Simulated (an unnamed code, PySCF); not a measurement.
Gas-phase reaction R1 + R2 → P1, each structure at its B3LYP-D3(BJ)/def2-TZVP stationary point, reached from a drawn start (curvature not checked).
R1, SiCl4 (SMILES Cl[Si](Cl)(Cl)Cl) (charge 0, multiplicity 1):
```xyz
5

Si     0.00000     0.00000     0.00000
Cl     1.17346     1.17346     1.17346
Cl     1.17346    -1.17346    -1.17346
Cl    -1.17346     1.17346    -1.17346
Cl    -1.17346    -1.17346     1.17346
```
P1, Cl4H3NSi (SMILES Cl[Si](Cl)(Cl)Cl.N) (charge 0, multiplicity 1):
```xyz
9

Si    -0.00008    -0.00010    -1.58432
N     -0.00019     0.00000     1.76346
H      0.41249     0.84973     2.13109
H     -0.94142    -0.06761     2.13343
H      0.52984    -0.78145     2.13218
Cl    -0.00007    -0.00034    -3.62931
Cl     1.93639     0.14646    -0.98205
Cl    -1.09548     1.60353    -0.98220
Cl    -0.84159    -1.75033    -0.98228
```
R2, NH3 (SMILES N) (charge 0, multiplicity 1):
```xyz
4

N      0.00000    -0.00002     0.27907
H      0.00000     0.94280    -0.09306
H      0.81651    -0.47144    -0.09305
H     -0.81651    -0.47144    -0.09305
```

P less R. No zero-point or thermal terms. One arrangement of each flexible species, with no search for the lowest. No counterpoise correction.

Run with the unnamed code; PySCF for the D3/D4 terms. No computed number here is a measurement.

**Question.** One of these levels gives -4.35 kcal/mol for the reaction energy. Name it.
(A) HF/aug-cc-pV(D+d)Z
(B) SVWN5/def2-TZVPPD
(C) PBE/def2-TZVPPD
(D) PBE-D3(BJ)/def2-TZVPPD

**Answer.** B, SVWN5/def2-TZVPPD. The others give 0.13 (HF/aug-cc-pV(D+d)Z), -0.63 (PBE/def2-TZVPPD), -2.47 (PBE-D3(BJ)/def2-TZVPPD)
